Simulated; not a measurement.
Species: hydrogen fluoride with 4 H2O, sum formula H$_{9}$O$_{4}$F (charge 0, singlet). SMILES: F.O.O.O.O
Structure (B3LYP-D3(BJ)/def2-TZVP minimum search):
```
O
H 1 0.9619
H 1 0.9916 2 106.01
O 3 1.6929 1 174.09 2 -89.11
H 4 0.9620 3 117.14 1 -136.55
H 4 0.9877 5 106.26 3 -124.24
O 6 1.7185 4 174.97 5 104.96
H 7 0.9618 6 118.87 4 136.43
H 7 0.9794 8 106.13 6 126.38
F 9 1.7280 7 172.13 8 -103.51
H 10 0.9867 9 111.47 7 -40.36
O 11 1.4731 9 130.82 7 -10.27
H 12 0.9613 11 118.12 9 163.57
H 12 0.9963 13 108.08 11 130.31
```
Charge 0, spin multiplicity 1.

Property: vertical triplet-singlet gap (E(triplet) - E(singlet); each state is the SCF solution reached for its spin), in kcal/mol. Cores are frozen in the correlated levels unless marked. Open shells are spin-unrestricted. Spin-orbit coupling is left out. Non-relativistic. Basis-set limits of correlation are two-point, X^-3; Hartree-Fock from the larger set. [CCSD(T)-MP2]/basis is that difference in the basis named.

```
level                                                          program  vertical triplet-singlet gap (kcal/mol)
-------------------------------------------------------------  -------  ---------------------------------------
BHLYP/def2-TZVPD                                               unnamed                                    175.3
SCS-MP2/aug-cc-pVDZ                                            unnamed                                    183.4
SCS-MP2/aug-cc-pVTZ                                            unnamed                                    186.5
CCSD/aug-cc-pVTZ                                               unnamed                                    179.2
RI-MP2/CBS(aug-cc-pVTZ,aug-cc-pVQZ)+[CCSD(T)-MP2]/aug-cc-pVTZ  unnamed                                      ___
```

### Question
Some entries are withheld; supply them.

### Answer

- RI-MP2/CBS(aug-cc-pVTZ,aug-cc-pVQZ)+[CCSD(T)-MP2]/aug-cc-pVTZ, vertical triplet-singlet gap (kcal/mol): 182.8
